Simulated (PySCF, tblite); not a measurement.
Isomers of C4H9FO2Si. All values are computed: GFN2-xTB (tblite) harmonic vibrations without scaling, gas phase. Errors from tens to a few hundred cm⁻¹ against measured bands are possible. Modes of hydrogen on silicon can be 10 to 20 % off. One conformer each.

Electronic energies: PBE0/pcSseg-1 single points on the GFN2-xTB geometries (PySCF, gas phase).

```json
{"SMILES": "F[C@@H]1C[C@@H](CO[SiH3])O1", "electronic energy, lowest = 0 (kJ/mol)": "109.2"}
{"SMILES": "CO[Si@@H](C=O)[C@@H](C)F", "electronic energy, lowest = 0 (kJ/mol)": "82.3"}
{"SMILES": "F[C@@H]1CC[C@H](O[SiH3])O1", "electronic energy, lowest = 0 (kJ/mol)": "0.0"}
{"SMILES": "COC[SiH2]O/C=C\\F", "electronic energy, lowest = 0 (kJ/mol)": "165.3"}
{"SMILES": "CO[C@@H](F)[SiH]1COC1", "electronic energy, lowest = 0 (kJ/mol)": "246.4"}
```

How do GFN2-xTB zero-point energies change the relative energies?

| SMILES | ZPE (kJ/mol) | of it from modes above 1550 cm⁻¹ | electronic (kJ/mol) | with ZPE, lowest = 0 (kJ/mol) | lowest mode (cm⁻¹) | rings |
| --- | --- | --- | --- | --- | --- | --- |
| F[C@@H]1CC[C@H](O[SiH3])O1 | 328.0 | 148.1 | 0.0 | 0.0 | 51 | 1 |
| CO[Si@@H](C=O)[C@@H](C)F | 326.2 | 165.9 | 82.3 | 80.5 | 36 | 0 |
| F[C@@H]1C[C@@H](CO[SiH3])O1 | 324.8 | 147.1 | 109.2 | 105.9 | 38 | 1 |
| COC[SiH2]O/C=C\F | 322.8 | 161.9 | 165.3 | 160.1 | 43 | 0 |
| CO[C@@H](F)[SiH]1COC1 | 328.1 | 154.0 | 246.4 | 246.4 | 27 | 1 |

The zero-point energies span 5.3 kJ/mol, from `COC[SiH2]O/C=C\F` to `CO[C@@H](F)[SiH]1COC1`. The order is unchanged.

And how do the electronic energies of GFN2-xTB itself compare?

`F[C@@H]1CC[C@H](O[SiH3])O1` 0.0; `CO[Si@@H](C=O)[C@@H](C)F` 236.6; `F[C@@H]1C[C@@H](CO[SiH3])O1` 112.1; `COC[SiH2]O/C=C\F` 201.6; `CO[C@@H](F)[SiH]1COC1` 376.9 kJ/mol, lowest = 0. Against the energies above, taken from the same isomer `F[C@@H]1CC[C@H](O[SiH3])O1`, the largest difference is 154.3 kJ/mol.

What do entropy and thermal enthalpy add at 298.15 K and 1 bar (rigid rotor, harmonic oscillator, one conformer each)?

```csv
SMILES,point group,symmetry number,S (J/(mol K)),H − H(0) (kJ/mol),ZPE + H − H(0) − TS (kJ/mol)
F[C@@H]1CC[C@H](O[SiH3])O1,C1,1,393.9,25.94,236.5
CO[Si@@H](C=O)[C@@H](C)F,C1,1,451.7,32.88,224.4
F[C@@H]1C[C@@H](CO[SiH3])O1,C1,1,406.3,27.00,230.6
COC[SiH2]O/C=C\F,C1,1,431.2,30.41,224.7
CO[C@@H](F)[SiH]1COC1,C1,1,426.9,29.50,230.3
```

Wall times with 17 atoms in the input: PBE0/pcSseg-1 NMR shielding in PySCF (5 runs), 31 to 79 s each. They ran on one thread of various Arm Neoverse and Intel Xeon processors. The times give a sense of scale. The hosts were shared, so the times are rough.
